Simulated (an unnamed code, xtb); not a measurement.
Relative energy of two structures of CLiOSi−

We compare I, a singlet given by its coordinates, with II, a triplet given by its coordinates. Both are isolated ions in the gas phase, relaxed with PBE0-D4/def2-TZVPD.

I (Å):

```xyz
4

C    -0.4275   -0.9383   -0.6477
Li   -1.5343    0.5423   -0.3617
O     2.1995   -0.2204    1.1085
Si    0.8763   -0.4190    0.3175
```

Close contacts (Å): C1–Li2 1.87, C1–Si4 1.70, Li2–Si4 2.68, O3–Si4 1.55.

II (Å):

```json
{"atom": "C", "x (Å)": "-0.4187", "y (Å)": "-0.6451", "z (Å)": "0.1093"}
{"atom": "Li", "x (Å)": "1.4918", "y (Å)": "0.1739", "z (Å)": "0.4295"}
{"atom": "O", "x (Å)": "0.2345", "y (Å)": "-1.3800", "z (Å)": "0.8116"}
{"atom": "Si", "x (Å)": "-1.1089", "y (Å)": "0.5859", "z (Å)": "-0.8981"}
```

Close contacts (Å): C1–Li2 2.10, C1–O3 1.21, C1–Si4 1.73, Li2–O3 2.04, Li2–Si4 2.95.

Q: Which of the two would you expect CCSD(T)/def2-TZVPPD electronic energies to favour?

A: Structure II; the calculation gives E(II) − E(I) = −13.9 kcal/mol.

How the difference moves with the method:

```json
{"level": "PBE0-D4/def2-TZVPD", "geometry": "PBE0-D4/def2-TZVPD", "E(II) − E(I) (kcal/mol)": "−24.8", "departure from the last row (kcal/mol)": "−10.9", "job, with rough time for the two": "optimisation, 73 s"}
{"level": "HF/def2-TZVPPD", "geometry": "PBE0-D4/def2-TZVPD", "E(II) − E(I) (kcal/mol)": "−46.3", "departure from the last row (kcal/mol)": "−32.4", "job, with rough time for the two": "part of the CCSD(T) run"}
{"level": "MP2/def2-TZVPPD", "geometry": "PBE0-D4/def2-TZVPD", "E(II) − E(I) (kcal/mol)": "−1.1", "departure from the last row (kcal/mol)": "+12.8", "job, with rough time for the two": "part of the CCSD(T) run"}
{"level": "CCSD(T)/def2-TZVPPD", "geometry": "PBE0-D4/def2-TZVPD", "E(II) − E(I) (kcal/mol)": "−13.9", "departure from the last row (kcal/mol)": "", "job, with rough time for the two": "single point, 72 s"}
```

None of the levels shown reverses the order. The largest departure from CCSD(T)/def2-TZVPPD is that of HF/def2-TZVPPD, 32.4 kcal/mol. Levels run at GFN2-xTB geometries aren't shown. The triplet state of II needn't be its ground state.

With harmonic frequencies from PBE0-D4/def2-TZVPD (ideal gas, rigid rotor, one conformer each, 298.15 K, 1 atm): the zero-point term adds +0.5 kcal/mol; ΔH is −13.4 and ΔG −14.1 kcal/mol.

The T1 diagnostic of structures I and II is large, so the coupled-cluster value is less sure. Open shells are spin-unrestricted, with notable spin contamination under HF/def2-TZVPPD, MP2/def2-TZVPPD, CCSD(T)/def2-TZVPPD. The correlated steps freeze 7 core orbitals; the last core shell of Li is correlated, in a basis made for valence electrons. ΔG holds the spin degeneracy. Run with the unnamed code; the last row on 2 threads of Arm Neoverse V2 on a shared host.

Time and hardware: 10 timed runs behind this (inputs of 4 atoms), on 2 threads of Arm Neoverse V2. The machines were shared, so the times are rough. The unnamed code was a development build.
